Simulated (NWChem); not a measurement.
Molecule: BH$_{4}$OF; SMILES of its parts BF.O

```xyz
7

B     -0.6904     0.3072     0.0000
H     -1.3008     0.2098     1.0510
H     -1.3008     0.2098    -1.0510
F      0.3382     1.2197     0.0000
O      0.1657    -1.1764     0.0000
H      0.7489    -1.1722     0.7731
H      0.7489    -1.1722    -0.7731
```
Atoms are numbered in this order, from 1.

Geometry: optimised at PBE0/def2-SVP. B3LYP is NWChem's, with the RPA form of VWN correlation.

 Unshifted, non-relativistic core excitations; the lowest 4 roots alone, so stronger bands may lie above.

**Question.** List the first O K-edge excitations from B3LYP/def2-TZVP, restricted-window TDA (NWChem).

**Answer.** 
| state | energy (eV) | dipole oscillator strength | leading excitation (squared amplitude) |
|---|---|---|---|
| S1 | 520.9 | 0.0125 | 1s of atom 5 or its equivalents → LUMO (0.99) |
| S2 | 522.5 | 0.0305 | 1s of atom 5 or its equivalents → LUMO+1 (0.97) |
| S3 | 524.1 | 0.0076 | 1s of atom 5 or its equivalents → LUMO+2 (0.95) |
| S4 | 524.8 | 0.0071 | 1s of atom 5 or its equivalents → LUMO+3 (0.92) |
